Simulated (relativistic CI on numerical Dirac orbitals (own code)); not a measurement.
Calculated at this level of theory: Dirac-Coulomb-Breit CI, KLI orbitals optimised for each configuration, a model potential for QED, unscaled Slater integrals (own radial code, finite nucleus).

The strongest absorption lines from the ground level of an ion, among the configurations computed and to levels below about 539 eV (vacuum wavelength in nm, gf): 2.4889 (4), 2.5049 (7.8), 2.5136 (3.1), 2.5203 (1.6), 2.5296 (1.1), 2.5457 (4.9), 2.5555 (3.4), 3.1233 (0.91).

Question: Which ion is it?
A. Rf⁶⁴⁺
B. Rf⁶²⁺
C. Mt⁶⁷⁺
D. Fl⁷²⁺

Answer: B. Rf⁶²⁺ has 42 electrons and the ground level 4s2.4p6.4d6 3F_4; the strongest line goes to 4s2.4p6.4d5.4f 3F°_4. The pattern of lines fixes the number of electrons, and along that sequence the line energies rise steadily with the charge (about as its square where n changes within one kind of shell, about linearly where n is kept but much faster in heavy ions where fine structure, which grows about as Z⁴, sets the gap, and irregularly where shells cross), which fixes Z. Configurations outside the model, such as inner-shell arrays, can give stronger lines. At this charge energies of transitions that change n are usually good to better than 1 %, and those within a shell (Δn = 0) to a few per cent.

LS names give the leading component of a level, which can be under half, so a name can repeat, a term be missing and a line seem to break the LS rules.

Time and hardware: the calculation behind this took 3 s of wall time on one thread (processor not recorded).
